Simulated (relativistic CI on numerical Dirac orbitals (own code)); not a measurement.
What each ingredient does to the levels of Fm³¹⁺

Base calculation: Dirac-Coulomb-Breit CI, orbitals from a KLI potential per configuration, model QED, unscaled Slater integrals.

CI space (outside the closed core [Kr] 4d10 4f14): 5s2 5p6 5d, 5s2 5p6 5f, 5s2 5p5 5d2, 5s2 5p6 5g, 5s2 5p6 6s, 5s 5p6 5d2, 5s2 5p5 5d 5f, 5s2 5p6 6p, 5s2 5p5 5d 5g, 5s 5p6 5d 5f, 5s2 5p6 6d, 5s2 5p5 5d 6s, 5p6 5d3, 5p5 5d4, 5p5 5d3 5f. Double excitations out of closed p, d and f shells are left out; levels of such configurations are missing from the list, as are those of other unlisted configurations, and high levels can miss mixing partners. These lack a partner that the ground configuration has and come out too high: 5s2 5p5 5d 5g, 5s2 5p5 5d 6s.

The lowest level and the first level of each name with at least 55 % of one term (blank where a level has no safe partner in the second run):

```tsv
Level	Base (cm⁻¹)	Shift (cm⁻¹)
5s2 5p6 5d 2D_3/2	0	0
5s2 5p6 5d 2D_5/2	161714	-161714
5s2 5p5 5d2 4D°_1/2	1001694	-99396
5s2 5p5 5d2 4G°_9/2	1160284	-231006
5s2 5p5 5d2 2H°_11/2	1184795	
5s2 5p5 5d2 2G°_9/2	1231984	
5s2 5p5 5d2 2F°_5/2	1276634	
5s2 5p5 5d2 4G°_11/2	1322144	
5s2 5p5 5d2 2P°_1/2	1345453	-368117
5s2 5p6 5f 2F°_5/2	1535285	-157656
5s2 5p6 5f 2F°_7/2	1552227	-174598
5s2 5p6 6s 2S_1/2	1740113	+454080
5s2 5p6 6p 2P°_1/2	2050397	
5s2 5p5 5d 5f 4G_5/2	2398540	-229566
```

At this charge energies of transitions that change n are usually good to better than 1 %, and those within a shell (Δn = 0) to a few per cent.

(1) One thing was changed in a second run, which moved the levels as shown. Which?
A. non-relativistic limit
B. Breit term removed
C. configuration mixing switched off
D. QED terms removed

## Answers

(1) A. Non-relativistic limit. Without relativity the fine structure collapses and s electrons lose their extra binding.

LS names give the leading component of a level, which can be under half, so a name can repeat, a term be missing and a line seem to break the LS rules.

Run times: of two timed runs behind this, the shorter took 2.3 s of wall time and the longer 3.3 s, on one thread of Arm Neoverse N1. The hosts were shared with other jobs.
